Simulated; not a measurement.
PBE exchange is replaced step by step with exact exchange (0 % is PBE, 25 % PBE0; no dispersion term), basis def2-SVP. System: Si₁₆OH₂₈. Total charge 0; singlet. Geometry: PBE-D4/def2-SVP, each spin state at its own.

The relaxed triplet has other bonds than the singlet, so its gap is one between isomers.

Geometry of the singlet:

```
atom    x (Å)    y (Å)    z (Å)
 Si1  -2.5068  -0.3213   3.1688
 Si2  -2.7622   0.8825  -2.7856
 Si3   0.6307   2.1011  -2.5619
  O4  -1.3889   1.4074   0.4084
 Si5  -1.1322  -3.1571   0.7181
 Si6   0.2362  -1.8629  -0.7131
 Si7   2.3657  -1.4689   0.2281
 Si8   0.8399  -2.2459   3.8328
 Si9   3.4254   0.2808  -3.1739
Si10  -2.7855   0.6464  -0.4484
Si11  -1.6188   1.6178   2.1791
Si12  -1.3257  -2.3423   2.9153
Si13   0.2503   2.0350  -0.2403
Si14  -1.5086   2.8218  -3.2276
Si15   1.1073   0.0627  -3.6527
Si16   2.2694  -0.9111   2.5228
Si17   3.7499   0.1302  -0.8429
 H18  -2.4881   0.0939   4.6232
 H19  -3.9482  -0.4408   2.7480
 H20  -4.2456   0.9676  -3.0610
 H21  -2.1971  -0.3714  -3.3866
 H22   1.4816   3.3634  -2.4379
 H23  -2.5043  -3.3592   0.1204
 H24  -0.5014  -4.5202   0.8787
 H25  -0.5038  -0.5748  -0.9817
 H26   0.3364  -2.6397  -1.9936
 H27   3.0268  -2.8290   0.1878
 H28   0.7803  -1.7509   5.2575
 H29   1.3446  -3.6676   3.8458
 H30   4.1935   1.5300  -3.5651
 H31   4.2251  -0.8782  -3.7338
 H32  -3.9052   1.4365   0.1819
 H33  -2.8459  -0.7407   0.1286
 H34  -2.5060   2.8237   2.2990
 H35  -0.2417   1.9370   2.6727
 H36  -2.1646  -3.3001   3.7329
 H37   0.1940   3.3959   0.4139
 H38   1.1367   1.1805   0.6191
 H39  -2.1546   3.9392  -2.4406
 H40  -1.6095   3.1464  -4.6953
 H41   1.1767   0.8565  -4.9784
 H42   1.8295   0.5212   2.7083
 H43   3.6642  -1.0167   3.0919
 H44   3.4326   1.4505  -0.1709
 H45   5.1480  -0.2295  -0.3917
```

Single mean-field runs in def2-SVP are fitted with def2-universal-jkfit. A triplet lies near this restricted singlet, and broken spin symmetry wasn't tried.

```
exact exchange (%)  HOMO (eV)  LUMO (eV)  gap (eV)  triplet − singlet (kJ/mol)
                 5      -4.54      -3.03      1.52                        46.1
                10      -4.71      -2.88      1.83                        44.3
                35      -5.58      -2.13      3.45                        36.3
                50      -6.11      -1.67      4.44                        32.2
```

**Question.** Estimate the row for 15 %.

**Answer.** 
```tsv
exact exchange (%)	HOMO (eV)	LUMO (eV)	gap (eV)	triplet − singlet (kJ/mol)
15	-4.88	-2.73	2.15	42.6
```

Time and hardware: 10 timed runs behind this (inputs of 45 atoms) took 19 to 27 s of wall time each (median 22 s), on one NVIDIA H100 GPU, with 2 threads of AMD EPYC 7R13. Launch command: `dft run in.yaml --threads 2 --pin off --events-out ev --progress --plain --max-ram 32768MiB --backend cuda --devices 0, --max-vram 18GiB`. The hosts and some GPUs were shared, so the times are rough. The program was a development build.
